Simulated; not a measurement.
## Four-centre ligand exchange

Start structure (CH$_{6}$AlFOS, closed shell), relaxed at PBE0-D4/def2-TZVP:

```
atom    x (Å)    y (Å)    z (Å)
 Al1  -0.2350   0.5428   0.0993
  O2   1.1001   1.4254  -0.5092
  C3  -1.3499  -0.4542  -1.1366
  F4  -0.8722   1.0892   1.5455
  H5   1.3101  -0.5723   2.3383
  S6   1.1125  -1.3428   1.2551
  H7   1.4224   2.2137  -0.0764
  H8  -0.7488  -0.9787  -1.8852
  H9  -2.0253   0.2132  -1.6808
 H10  -1.9696  -1.1946  -0.6233
 H11   2.2557  -0.9415   0.6730
```

The step: CH₄AlFO ([CH3][Al]([OH])[F]) + H₂S → CH₄AlFS ([CH3][Al]([F])[SH]) + H₂O (still joined by a long Al–O bond); bonds formed: O2–H5; dative contacts that become bonds: Al1–S6; bonds broken: H5–S6; bonds weakened to dative contacts: Al1–O2. Basis: def2-TZVPP and def2-QZVPP; cores frozen in the correlated methods. Extrapolation: Hartree–Fock as exp(−7.88 √X), correlation as X^−2.97. Energies below are by CCSD(T) at an estimated basis limit (MP2 extrapolated from triple and quadruple zeta, plus CCSD(T) − MP2 in triple zeta).

(1) What are the electronic barrier and the energy of the step, from the start structure to the end structure? (Judge from chemistry; the value comes from the calculation.)

T1 diagnostic: at most 0.012.

Answers

(1) Computed: Barrier 9.68 kcal/mol; step energy -5.79 kcal/mol (downhill); reverse barrier, their difference, 15.47 kcal/mol. Barrier and step energy count from the start structure, the reverse barrier from the end structure.

The saddle point: One imaginary mode of 779i cm⁻¹.
| pair | start (Å) | saddle (Å) | end (Å) |
| --- | --- | --- | --- |
| Al1–S6 | 2.59 | 2.44 | 2.23 |
| O2–H5 | 3.48 | 1.38 | 0.97 |
| Al1–O2 | 1.71 | 1.81 | 2.00 |
| H5–S6 | 1.34 | 1.54 | 2.73 |

Zero-point energy (harmonic, PBE0-D4): ZPE is 43.69 kcal/mol at the start and 42.74 kcal/mol at the saddle, so the barrier goes from 9.68 to 8.73 kcal/mol.

Labels in which every atom is bracketed show which atoms are joined, not bond orders.

For scale, one of the runs: CCSD(T)/def2-TZVPP, 261 basis functions, launched by `dft run in.yaml --threads 8 --pin off --events-out ev --progress --plain --max-ram 19148MiB`. Hardware: 8 CPU threads of an Arm Neoverse V1, shared host. Wall time 100 s; peak host memory 6.1 GiB.
